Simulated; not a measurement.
Problem. All-electron atom: Pa2+ in [Rn] 5f2 6d1. Method: scalar-relativistic Kohn-Sham, r2SCAN, spin-polarised, spherical densities, finite nucleus; open shells are filled with parallel spins first (spin-orbit coupling, left out, can overturn this in heavy ions); meta-GGA in the generalised Kohn-Sham scheme; Fermi nuclear charge, rms radius 5.6995 fm; computed with a radial shooting solver on a logarithmic mesh with Libxc functionals. Some entries of the table are withheld. Estimate them.

| orbital | occ. | eigenvalue (eV) | r(max) (bohr) | <r^2> (bohr^2) |
|---|---|---|---|---|
| 1s down | 1 | -113030.1 | 0.008288 | 0.0002702 |
| 1s up | 1 | -113030.1 | 0.008288 | 0.0002702 |
| 2s up | 1 | -21092.58 | 0.04911 | 0.004040 |
| 2s down | 1 | -21092.56 | 0.04911 | 0.004040 |
| 2p up | 3 | -17598.01 | 0.04184 | 0.003592 |
| 2p down | 3 | -17598.00 | 0.04184 | 0.003592 |
| 3s up | 1 | -5329.158 | 0.1388 | 0.02584 |
| 3s down | 1 | -5328.936 | 0.1388 | 0.02584 |
| 3p up | 3 | -4352.606 | 0.1413 | 0.02761 |
| 3p down | 3 | -4352.377 | 0.1413 | 0.02761 |
| 3d up | 5 | -3486.619 | 0.1156 | 0.02300 |
| 3d down | 5 | -3486.437 | 0.1156 | 0.02300 |
| 4s up | 1 | -1365.752 | 0.3096 | 0.1197 |
| 4s down | 1 | -1365.628 | 0.3096 | 0.1197 |
| 4p up | 3 | -1045.381 | 0.3301 | 0.1392 |
| 4p down | 3 | -1045.295 | 0.3301 | 0.1392 |
| 4d up | 5 | -715.5981 | 0.3335 | 0.1525 |
| 4d down | 5 | -715.4941 | 0.3335 | 0.1525 |
| 4f up | 7 | -364.8651 | 0.2914 | 0.1540 |
| 4f down | 7 | -364.6619 | 0.2915 | 0.1539 |
| 5s up | 1 | -311.8261 | 0.6478 | 0.5233 |
| 5s down | 1 | -311.1080 | 0.6472 | 0.5220 |
| 5p up | 3 | -213.9133 | 0.7183 | 0.6639 |
| 5p down | 3 | -212.8965 | 0.7175 | 0.6619 |
| 5d up | 5 | -108.2091 | 0.8148 | 0.9367 |
| 5d down | 5 | -106.8582 | 0.8136 | 0.9332 |
| 6s up | 1 | -60.0694 | 1.390 | 2.571 |
| 6s down | 1 | -58.5744 | 1.391 | 2.583 |
| 6p up | 3 | -36.4392 | 1.655 | 3.834 |
| 6p down | 3 | -34.9458 | 1.653 | 3.826 |
| 5f up | 2 | (1) | 1.111 | 2.927 |
| 6d up | 1 | (2) | 2.314 | (3) |
| 5f down | 0 | (4) | 1.105 | 2.850 |
| 6d down | 0 | (5) | 2.273 | (6) |

Solution. 
(1) 5f up eigenvalue (eV): -15.3173
(2) 6d up eigenvalue (eV): -14.2613
(3) 6d up <r^2> (bohr^2): 8.676
(4) 5f down eigenvalue (eV): -13.4689
(5) 6d down eigenvalue (eV): -12.2433
(6) 6d down <r^2> (bohr^2): 8.689

The run behind this took 0.4 s of wall time on one thread (processor not recorded).
